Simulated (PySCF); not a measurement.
A side-by-side comparison of computed properties.

First species: C6H7NO.
Structure used (PBE0-D3(BJ)/def2-TZVP), in Å, numbered top down from 1:
```xyz
15
C6H7NO angstrom
O      2.7175   -0.9929   -0.2079
N      2.0361    0.0662    0.4101
C      0.6607    0.0781    0.1389
C     -0.0363   -1.0762   -0.1995
C     -1.4104   -1.0215   -0.3783
C     -2.1035    0.1688   -0.2251
C     -1.4014    1.3198    0.1080
C     -0.0310    1.2804    0.2866
H      3.1031   -1.4758    0.5291
H      2.4817    0.9209    0.0994
H      0.5039   -2.0034   -0.3320
H     -1.9432   -1.9271   -0.6459
H     -3.1766    0.2028   -0.3677
H     -1.9255    2.2615    0.2258
H      0.5107    2.1834    0.5503
```

Second species: ethylisocyanate, C3H5NO.
InChI=1S/C3H5NO/c1-2-4-3-5/h2H2,1H3

Levels: B97-2/pcSseg-2 for dipole moment, HOMO energy, LUMO energy and HOMO–LUMO gap; PBE0-D3(BJ)/def2-TZVP for rotational constant A and rotational constant C. Geometries: PBE0-D3(BJ)/def2-TZVP. Each species is one conformer at its optimised geometry, gas phase, non-relativistic unless stated; the electronic structure was computed with PySCF and density fitting.

Dipoles, sizes and rotational constants follow the conformer. The torsions of the flexible species, by atom-mapped SMILES:
- `[OH:1][NH:2][c:3]1[cH:4][cH:5][cH:6][cH:7][cH:8]1`: O1–N2–C3–C4 25°, H–O1–N2–C3 -120°
- `[CH3:1][CH2:2][N:3]=[C:4]=[O:5]`: C1–C2–N3–C4 -27°

```csv
property,column X,column Y
dipole moment,1.11 D,3.11 D
HOMO energy,-5.93 eV,-7.77 eV
LUMO energy,-0.23 eV,0.27 eV
HOMO–LUMO gap,5.70 eV,8.04 eV
rotational constant A,5.085 GHz,14.925 GHz
rotational constant C,1.195 GHz,2.573 GHz
```

(1) Which column belongs to which species?

(2) How does each property change from the first species to the second?

## Answers

(1) Column X is the first species and column Y the second. The first has 15 atoms and 58 electrons, the second 10 and 38.

(2) dipole moment +2.00 D; HOMO energy -1.84 eV; LUMO energy +0.50 eV; HOMO–LUMO gap +2.34 eV; rotational constant A +9.840 GHz; rotational constant C +1.378 GHz.

On the first: The dipole equals about 3.7 × 10⁻³⁰ C·m (1 D = 3.33564 × 10⁻³⁰ C·m). One conformer (not necessarily the lowest) at the PBE0-D3(BJ)/def2-TZVP geometry, without solvent, vibrations or thermal averaging.

On the second: The dipole equals about 10.4 × 10⁻³⁰ C·m (1 D = 3.33564 × 10⁻³⁰ C·m). The structure is a single PBE0-D3(BJ)/def2-TZVP conformer in the gas phase; no vibrational or solvent corrections.

Wall time of the runs with 10 to 15 atoms in the input: B97-2/pcSseg-2 NMR shielding (2 runs), 25 to 36 s each; PBE0-D3(BJ)/def2-TZVP geometry optimisation (2 runs), 85 s to 3.1 min each. They ran on 1 to 2 threads of Arm Neoverse V1 or Intel Xeon 6975P-C. Each time covers all that its run computed. The hosts were shared with other jobs, which can slow a run.
